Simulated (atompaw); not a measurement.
Building the PAW (atompaw) potential for Yb (Z = 70) (PBE, scalar-relativistic).

```
Element                 : ytterbium
Generator               : atompaw 4.2.0.5
Type                    : PAW
Functional              : PBE
Relativity              : scalar-relativistic
Frozen core             : [Kr] 4d10 4f14
Valence charge          : 10
Reference configuration : 5s2 5p6 5d0 6s2 6p0
Partial waves           : 5s (bound): rc 2.15 bohr; 6s (bound): rc 0.60 bohr; 5p (bound): rc 2.25 bohr; 6p (bound, empty): rc 3.00 bohr; 5d (bound, empty): rc 3.00 bohr; 5d channel at 0.3 Ry: rc 3.00 bohr
Local potential         : troulliermartins scheme with l = 3 at 0 Ry, radius 2.90 bohr
Core correction         : smooth core density matched at 2.50 bohr
Augmentation charge     : sinc compensation charge, radius 2.70 bohr; PAW radius 3.00 bohr; waves and projectors: custom rrkj vanderbiltortho
```

All-electron outer shells of the reference configuration (PBE, scalar-relativistic, ld1.x):

| shell | level (eV) | outermost node (bohr) | outermost maximum (bohr) |
| --- | --- | --- | --- |
| 4d | -177.93 | 0.24 | 0.49 |
| 5s | -54.92 | 0.58 | 1.07 |
| 5p | -27.42 | 0.62 | 1.24 |
| 6s | -3.92 | 1.47 | 3.28 |
| 4f | -3.01 | – | 0.49 |
| 6p | -1.11 | 1.81 | 4.66 |
| 5d | -0.67 | 0.70 | 2.12 |

(1) Does the generator finish with these settings?

Results:

(1) No. atompaw 4.2.0.5 stopped with "atompaw: The overlap operator has at least one negative eigenvalue!": the overlap operator built from these waves and projectors is not positive definite.

The atompaw run behind this lasted 48 s of wall time on one thread (processor not recorded). The command was `atompaw < Yb.input > Yb.log`.
